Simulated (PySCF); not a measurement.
InMe2(acnac), C7H14InNO.
Structure used (PBE0-D3(BJ)/def2-SVP), in Å, numbered top down from 1:
```
atom  x, y, z in Å
In1    1.414    0.134    1.047
C2     0.920    0.251    3.146
H3    -0.166    0.380    3.256
H4     1.429    1.098    3.627
H5     1.220   -0.671    3.667
C6     3.258    0.218   -0.073
H7     3.040    0.076   -1.141
H8     3.960   -0.564    0.254
H9     3.746    1.195    0.061
O10    0.080    1.525    0.041
C11   -0.922    1.281   -0.700
C12   -1.619    2.502   -1.237
C13   -1.414    0.016   -1.047
C14   -0.910   -1.241   -0.644
C15   -1.627   -2.468   -1.150
N16    0.132   -1.425    0.138
H17   -2.489    2.262   -1.862
H18   -1.937    3.132   -0.392
H19   -0.901    3.096   -1.823
H20   -2.288   -0.002   -1.698
H21   -2.482   -2.216   -1.789
H22   -1.992   -3.068   -0.302
H23   -0.934   -3.099   -1.728
H24    0.322   -2.410    0.308
```

Level of theory: PySCF 2.14.0, PBE0-D3(BJ)/def2-SVP geometry optimisation, gas phase, def2 core potentials past Kr.

Take the most abundant isotopes and a rigid rotor. The values belong to one conformer.

(1) Give the principal moments of inertia and the rotational constants in cm⁻¹.

(2) What kind of rotor is it?

(3) Is it planar, by Δ = Ic − Ia − Ib?

(4) List the rotational levels J(Ka,Kc) to J = 4 (MHz).

(5) Which lines would a microwave search look for?

Results:

(1) Ia = 441.45, Ib = 782.59, Ic = 960.55 u·Å²; 505379 MHz·u·Å²/I gives 1145, 645.8 and 526.1 MHz, that is A = 0.03819, B = 0.02154, C = 0.01755 cm⁻¹.

(2) An asymmetric top; Ray's κ = -0.613.

(3) Not planar: Δ = Ic − Ia − Ib = -263.49 u·Å². For a rigid frame Δ = −2 Σ m c², so Σ m c² = 131.75 u·Å² lies off the ab plane: 36.81 from hydrogen and 94.94 from heavier atoms. The atom farthest from that plane is 2.73 Å away.

(4) Above 0(0,0):
J = 1: 1(0,1) 1172, 1(1,1) 1671, 1(1,0) 1791
J = 2: 2(0,2) 3497, 2(1,2) 3895, 2(1,1) 4254, 2(2,1) 5751, 2(2,0) 5770
J = 3: 3(0,3) 6939, 3(1,3) 7220, 3(1,2) 7936, 3(2,2) 9267, 3(2,1) 9359, 3(3,1) 12072, 3(3,0) 12074
J = 4: 4(0,4) 11460, 4(1,4) 11636, 4(1,3) 12819, 4(2,3) 13940, 4(2,2) 14199, 4(3,2) 16793, 4(3,1) 16806, 4(4,1) 20676, 4(4,0) 20676
The levels of one J sum to (2J + 1)J(J + 1)(A + B + C)/3.

(5) The dipole components are |μa| = 1.74 D, |μb| = 2.14 D, |μc| = 0.00 D. The squared components, which scale the intensities, stand as 0.66 : 1.00 : 0.00 (a : b : c). Some lines, for components of 0.1 D or more:

```tsv
type	branch	J(Ka,Kc)	MHz	lower level (cm⁻¹)
b	Q	3(1,2) ← 3(0,3)	997	0.231
a	R	1(0,1) ← 0(0,0)	1172	0.000
a	Q	4(1,3) ← 4(1,4)	1183	0.388
b	R	1(1,1) ← 0(0,0)	1671	0.000
b	R	2(0,2) ← 1(1,1)	1826	0.056
b	Q	3(2,2) ← 3(1,3)	2047	0.241
b	R	3(1,2) ← 2(2,1)	2185	0.192
b	Q	4(2,3) ← 4(1,4)	2304	0.388
a	R	2(1,1) ← 1(1,0)	2463	0.060
b	Q	3(3,1) ← 3(2,2)	2805	0.309
b	R	3(0,3) ← 2(1,2)	3044	0.130
a	R	3(1,3) ← 2(1,2)	3325	0.130
a	R	3(2,2) ← 2(2,1)	3516	0.192
b	R	3(1,3) ← 2(0,2)	3724	0.117
b	R	2(2,1) ← 1(1,0)	3961	0.060
b	R	2(2,0) ← 1(1,1)	4099	0.056
b	R	4(0,4) ← 3(1,3)	4239	0.241
a	R	4(0,4) ← 3(0,3)	4521	0.231
a	R	4(2,3) ← 3(2,2)	4673	0.309
b	R	4(1,4) ← 3(0,3)	4696	0.231
a	R	4(3,2) ← 3(3,1)	4721	0.403
a	R	4(2,2) ← 3(2,1)	4840	0.312
a	R	4(1,3) ← 3(1,2)	4883	0.265
b	R	3(2,2) ← 2(1,1)	5013	0.142
b	R	3(2,1) ← 2(1,2)	5464	0.130
b	R	3(3,0) ← 2(2,1)	6323	0.192
```

Atoms past krypton carry def2 core potentials. Not checked by PBE0-D3(BJ)/def2-SVP frequencies. Constants of a rigid frame at the computed geometry: no zero-point averaging, no centrifugal distortion. A rigid rotor knows nothing of internal rotation, which can split or shift real lines. Quadrupole hyperfine structure (14N) is left out.

Timing: the PBE0-D3(BJ)/def2-SVP geometry optimisation behind this (24 atoms in its input) took 4.1 min of wall time on one thread of Intel Xeon 6975P-C, with a peak memory of 1.4 GiB. The host was shared with other jobs, which can slow a run.
